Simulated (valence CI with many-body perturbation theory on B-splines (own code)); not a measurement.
**Level structure of Sg⁶⁵⁺**

Level of theory: relativistic CI+MBPT: five valence electrons over a frozen Dirac-Fock core [Kr], radial functions for each j: 7 s, 7 p, 8 d, 6 f, 4 g, 1 h, with the one-electron correlation potential Σ1 (screened to all orders), the two-electron term Σ2, the three-electron term Σ3, Breit, model QED; selected single and double excitations, second order for the rest (own B-spline code, finite nucleus).

No measured spectrum was set against this ion. As an estimate, large intervals hold to a few tenths of a per cent, small ones and those within an open d or f shell to about a per cent. The list stops below the first excitations out of the core. Only levels of the ground parity were solved; by the run's estimate the other parity begins above the list, which can be wrong where configurations are misplaced.

Levels 1 to 12 of 12, with energies above the lowest level, (4d3/2^4 4d5/2) J=5/2. "Leading %" is the weight of the configuration and term that name the level; weights of strongly mixed levels are sums over their largest components and can fall short. In the jj column 3d3/2^4 stands for four electrons in 3d with j = 3/2. Lifetimes count E1, E2, E3, M1 and M2 decay at the calculated energies, and are blank where another channel may lead or the interval is too uncertain; long ones can be off by a factor of two.

| No. | Configuration | Term | J | E (cm⁻¹) | Leading % | Lifetime | g | Leading jj |
| --- | --- | --- | --- | --- | --- | --- | --- | --- |
| 1 | 4d⁵ | ²D | 5/2 | 0 | 28 |  | 1.217 | 4d3/2^4 4d5/2 (99 %) |
| 2 | 4d⁵ | ⁶S | 5/2 | 887010 | 28 | 50.8 ns | 1.311 | 4d3/2^3 4d5/2^2 (99 %) |
| 3 | 4d⁵ | ⁴G | 7/2 | 944720 | 28 | 118 ns | 1.169 | 4d3/2^3 4d5/2^2 (100 %) |
| 4 | 4d⁵ | ⁴D | 3/2 | 955040 | 37 | 58.5 ns | 1.102 | 4d3/2^3 4d5/2^2 (100 %) |
| 5 | 4d⁵ | ²H | 11/2 | 955860 | 48 |  | 1.086 | 4d3/2^3 4d5/2^2 (100 %) |
| 6 | 4d⁵ | ²G | 9/2 | 983800 | 38 | 64.1 μs | 1.124 | 4d3/2^3 4d5/2^2 (99 %) |
| 7 | 4d⁵ | ²D | 5/2 | 1005100 | 42 | 4.57 μs | 1.116 | 4d3/2^3 4d5/2^2 (99 %) |
| 8 | 4d⁵ | ²F | 7/2 | 1024800 | 40 | 2.93 μs | 1.051 | 4d3/2^3 4d5/2^2 (99 %) |
| 9 | 4d⁵ | ²S | 1/2 | 1032100 | 38 | 19.2 μs | 1.681 | 4d3/2^3 4d5/2^2 (98 %) |
| 10 | 4d⁵ | ²D | 3/2 | 1126500 | 68 | 1.08 μs | 0.812 | 4d3/2^3 4d5/2^2 (99 %) |
| 11 | 4d⁵ | ⁶S | 5/2 | 1824000 | 40 | 28.3 ns | 1.346 | 4d3/2^2 4d5/2^3 (99 %) |
| 12 | 4d⁵ | ⁴D | 7/2 | 1873200 | 52 | 47.7 ns | 1.207 | 4d3/2^2 4d5/2^3 (100 %) |

The ionisation energy to 4d⁴ ³P0 of the next ion comes out as 4538.6 eV (NIST: 4540 ± 30 eV (theoretical)). All 12 levels together are meant to be complete up to 1876400 cm⁻¹.

The calculation behind this took 2.8 min on one thread of Arm Neoverse V1. The host was shared with other jobs.
